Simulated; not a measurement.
Born–Oppenheimer molecular dynamics of F₃GeH₃S (8 atoms, charge 0, multiplicity 1). It starts at the highest image of a converged band. Of that band: Neighbouring images differ by up to 2.0 eV, so the band resolves the path poorly. A vibrational analysis at the climbing image gives one clearly imaginary mode, 1414i cm⁻¹: a first-order saddle point.

All numbers below come from an electronic-structure code, RKS B3LYP-D4/def2-SVP.

* ensemble: NVE (velocity Verlet)
* time step: 0.5 fs
* steps asked: 200
* starting velocities drawn for: 100 K
* seed: 6956

First frame:

```xyz
8
Properties=species:S:1:pos:R:3
Ge -0.490 -0.491 -0.106
H 0.736 -0.482 1.206
F -0.176 -1.549 -1.433
F -1.312 -1.599 0.953
F -1.765 0.672 -0.255
H 1.220 0.186 0.636
S 1.214 1.122 -0.814
H 0.573 2.140 -0.188
```

Task: What does the run give?

Result: All steps were run.

```yaml
steps_done: 200
time_covered: 100 fs
mean_temperature_over_the_second_half: 2445 K
spread_of_the_potential_energy_over_the_second_half: 15.3 meV per atom
mean_potential_energy_of_the_second_half_above_the_start: -227.4 meV per atom
```

The conserved energy stayed within 0.055 meV per atom of its start (net change 0.012 meV per atom), so the integration is sound. The system heated up, since it started high on the potential surface and ran downhill. A run of 0.1 ps of so small a system gives no equilibrium averages. The orbitals stay closed-shell, which can raise the energy where a bond breaks towards radicals; this wasn't checked here.

Task: What happens to the structure?

Result: The step under study would form Ge1–S7, H2–H6 and break Ge1–H2, H6–S7. These pairs go: Ge1–S7 2.45 → 2.31 Å, H2–H6 1.00 → 0.74 Å, Ge1–H2 1.80 → 9.92 Å, H6–S7 1.73 → 10.49 Å. In the last frame they stand as after the step (other bonds may differ from the relaxed reactants and products). It ends as F3GeHS + H2. Pairs count as bonded within 1.25 times the sum of covalent radii (0.12 Å more for H–H). Another seed would give other details.

Task: How do temperature and energy run in time?

Result: 
```csv
time (fs),T (K),potential energy less start (eV),conserved less start (meV/atom)
0.0,100,0.000,0.00
8.0,65,0.027,0.01
16.0,491,-0.303,0.03
24.0,1584,-1.151,-0.02
32.0,1867,-1.370,0.01
40.0,2064,-1.523,0.00
48.0,2214,-1.639,-0.01
56.0,2304,-1.709,-0.01
64.0,2548,-1.899,-0.02
72.0,2691,-2.010,-0.01
80.0,2552,-1.902,0.00
88.0,2392,-1.778,0.01
96.0,2259,-1.674,0.01
```

The run took 11 min on 2 threads of Arm Neoverse V1, on a shared host, peak memory 0.26 GiB.
